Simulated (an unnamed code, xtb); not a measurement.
## Relative energy of two structures of CLiOSb

We compare a, a singlet given by its coordinates, with b, a singlet given by its coordinates. Both are isolated molecules in the gas phase, relaxed with B3LYP-D3(BJ)/def2-SVP.

a (Å):

```xyz
4

C     0.7263    1.3874   -1.0856
Li   -0.7426    0.5187   -2.1305
O     0.4544    2.0490   -2.0631
Sb    0.7470   -0.0229    0.2858
```

Close contacts (Å): C1–Li2 2.00, C1–O3 1.21, C1–Sb4 1.97, Li2–O3 1.94, Li2–Sb4 2.89.

b (Å):

```xyz
4

C     0.0000    0.0000   -0.5492
Li    0.0000    0.0000    2.3303
O     0.0000    0.0000    0.6882
Sb    0.0000    0.0000   -2.4693
```

Close contacts (Å): C1–O3 1.24, C1–Sb4 1.92, Li2–O3 1.64.

Q: Estimate E(b) − E(a) at the level CCSD(T)/def2-TZVPP.

A: Calculated at CCSD(T)/def2-TZVPP: E(b) − E(a) = +9.2 kcal/mol, so structure a lies lower.

Level by level:

```csv
level,geometry,E(b) − E(a) (kcal/mol),departure from the last row (kcal/mol),"job, with rough time for the two"
B3LYP-D3(BJ)/def2-SVP,B3LYP-D3(BJ)/def2-SVP,+7.4,−1.8,"optimisation, 43 s"
HF/def2-TZVPP,B3LYP-D3(BJ)/def2-SVP,+9.2,0.0,part of the CCSD(T) run
MP2/def2-TZVPP,B3LYP-D3(BJ)/def2-SVP,+7.9,−1.3,part of the CCSD(T) run
CCSD(T)/def2-TZVPP,B3LYP-D3(BJ)/def2-SVP,+9.2,,"single point, 59 s"
```

None of the levels shown reverses the order. The largest departure from CCSD(T)/def2-TZVPP is that of B3LYP-D3(BJ)/def2-SVP, 1.8 kcal/mol. Levels run at GFN2-xTB geometries aren't shown.

With harmonic frequencies from B3LYP-D3(BJ)/def2-SVP (ideal gas, rigid rotor, one conformer each, 298.15 K, 1 atm): the zero-point term adds +0.3 kcal/mol; ΔH is +9.7 and ΔG +10.5 kcal/mol.

The T1 diagnostic of structures a and b is large, so the coupled-cluster value is less sure. The correlated steps freeze 6 core orbitals; the filled d shell of Sb is correlated; the last core shell of Li is correlated, in a basis made for valence electrons. Atoms past krypton carry core potentials in the def2 sets and no spin–orbit term is included. Run with the unnamed code; the last row on 1 thread of Arm Neoverse V1 on a shared host.
